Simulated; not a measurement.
The numbers below are computed, except where a source is named.
Species: the nobelium ion No9+. Configuration: [Rn] 5f7.

Code: a radial shooting solver on a logarithmic mesh with Libxc functionals. Model: non-relativistic Kohn-Sham, LB94 model potential, spin-polarised, spherical densities, point nucleus; open shells are filled with parallel spins first (spin-orbit coupling, left out, can overturn this in heavy ions); relativity is left out, which matters for an element this heavy.

Energy parts (Ry):
kinetic: 65634.7591
electron-nucleus: -154562.6057
Hartree: 24408.9601
(The LB94 potential has no energy functional, so no total or exchange-correlation energy is given.)

Orbitals (lengths in bohr, moments of r in powers of bohr; <r^-3> diverges for s and p1/2; r(90%) holds 90 % of the orbital's charge):
orbital  occ.  eigenvalue (Ry)  <r^-3>  r(90%)
1s down     1        -9179.611       -  0.0263
1s up       1        -9179.611       -  0.0263
2s down     1        -1637.451       -  0.0944
2s up       1        -1637.444       -  0.0944
2p down     3        -1590.838   38980  0.0837
2p up       3        -1590.833   38980  0.0837
3s up       1        -436.8143       -   0.221
3s down     1        -436.7412       -   0.221
3p up       3        -413.3053    9026   0.214
3p down     3        -413.2439    9029   0.214
3d up       5        -369.1908    1663   0.191
3d down     5        -369.1578    1663   0.191
4s up       1        -125.7201       -   0.452
4s down     1        -125.7003       -   0.453
4p up       3        -114.4150    2445   0.454
4p down     3        -114.3900    2440   0.454
4d up       5        -93.19690   420.9   0.454
4d down     5        -93.15643   420.0   0.454
4f up       7        -63.51292   115.3   0.441
4f down     7        -63.44060   115.2   0.441
5s up       1        -37.16628       -   0.891
5s down     1        -36.98444       -   0.889
5p up       3        -32.45900   653.8   0.924
5p down     3        -32.26210   661.2   0.921
5d up       5        -24.00659   99.10    1.01
5d down     5        -23.77898   100.6    1.00
5f up       7        -13.53464   19.51    1.23
6s up       1        -13.45407       -    1.77
5f down     0        -13.26076   19.95    1.23
6s down     1        -13.17140       -    1.79
6p up       3        -11.78976   157.4    1.89
6p down     3        -11.53720   151.6    1.91

The highest occupied level is 6p down at -156.97 eV. The configuration is held as typed, so some empty levels lie below it. The electron density at the nucleus is 7.69e+05 e/bohr^3. The density falls to 0.001 e/bohr^3 at r = 2.75 bohr. The spin density at the nucleus is -0.486 e/bohr^3 (1s 0.008, 2s 0.068, 3s -2.944, 4s 4.560, 5s -6.967, 6s 4.790). Summed over all electrons, <r^2> = 34.43 bohr^2, which gives a Langevin (diamagnetic) susceptibility term of -27.3 x 10^-6 cm^3/mol.

The run behind this took 0.25 s (wall time) on one thread (processor not recorded).
